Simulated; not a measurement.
`[NH2][Ge][F]` + `CNC` → `C[N](C)[Ge][F]` + NH₃  (ligand exchange at a Ge–N bond)

Isolated molecules relaxed with PBE0-D4/def2-TZVP; ΔE leaves out vibrations. CCSD(T)/CBS adds triple-zeta CCSD(T) − MP2 to the extrapolated MP2 energy (def2 sets, frozen cores). This one scheme is used for every species. Functionals use def2-TZVPP. HSE06 is defined as in plane-wave codes. For Ge outer-core shells are correlated without core-valence functions, which leaves a few kJ/mol of doubt a bond. Scalar relativity is left out up to krypton. One conformer a species, not always the lowest.

(1) Is it downhill or uphill in electronic energy at CCSD(T)/CBS, and by how much? (Best estimate.)

(2) What do these levels give: CAM-B3LYP-D4, B2PLYP, r2SCAN0, HSE06, CCSD(T)/def2-SVP, HF/def2-QZVPP? (An estimate is asked.)

Largest T1 diagnostic among the species: 0.015.

Answers

(1) Computed: Downhill: ΔE = -17.3 kJ/mol.

(2) Computed: CAM-B3LYP-D4 -10.8, B2PLYP -12.1, r2SCAN0 -10.3, HSE06 -8.8, CCSD(T)/def2-SVP -18.5, HF/def2-QZVPP 6.3 kJ/mol.

From r2SCAN to r2SCAN0 (25 % exact exchange), in def2-TZVPP and without D4, ΔE moves by +3.7 kJ/mol. Leaving LDA and LC-ωPBE aside and taking each functional with its dispersion term where it has one, the values, not all of them listed here, spread over 9.7 kJ/mol, from BLYP-D4 to ωB97X-V. LDA lies −7.5 kJ/mol from PBE without D4. In def2-TZVPP, CCSD(T) changes the Hartree–Fock value by −23.4 kJ/mol (the triples alone add −4.6 kJ/mol) and MP2 changes it by −27.1 kJ/mol.

Wall-clock times of runs on species here (4 to 11 atoms): LC-wPBE/def2-TZVPP single point, 0.75 s on 2 threads; CAM-B3LYP-D4/def2-TZVPP single point (4 runs), 0.56 to 2.9 s each on 2 to 4 threads; CCSD(T)/def2-QZVPP single point, 10 s on 2 threads; PBE0-D4/def2-TZVP vibrational analysis (4 runs), 7.5 s to 1.9 min each on 2 to 4 threads. They ran on AMD EPYC 7R13 or Intel Xeon 6975P-C (where recorded). Some hosts were shared, so the times are rough. The program was a development build.
